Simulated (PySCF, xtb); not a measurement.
C3H7NOSi, SMILES [SiH3]C1=NCCO1. The values are those of a single conformer.

Harmonic wavenumbers (cm⁻¹) from GFN2-xTB (xtb) at its own minimum, in rising order: 57, 144, 164, 190, 448, 485, 544, 608, 748, 754, 767, 783, 840, 907, 971, 1015, 1028, 1070, 1142, 1152, 1176, 1259, 1284, 1462, 1483, 1678, 2260, 2266, 2320, 2940, 2954, 2966, 2976.

### Question
What does PBE-D3(BJ)/def2-SVP (PySCF 2.14.0) give at its own minimum? (Estimate from the structure and the level; the computed values follow.)

### Answer
60, 82, 163, 182, 426, 498, 612, 682, 736, 796, 866, 895, 904, 911, 940, 951, 973, 1066, 1136, 1157, 1192, 1263, 1311, 1413, 1446, 1643, 2175, 2182, 2212, 2975, 2989, 3015, 3045. Paired by order, the mean absolute difference is 42 cm⁻¹ and the zero-point energies are 58.4 and 58.5 kcal/mol.
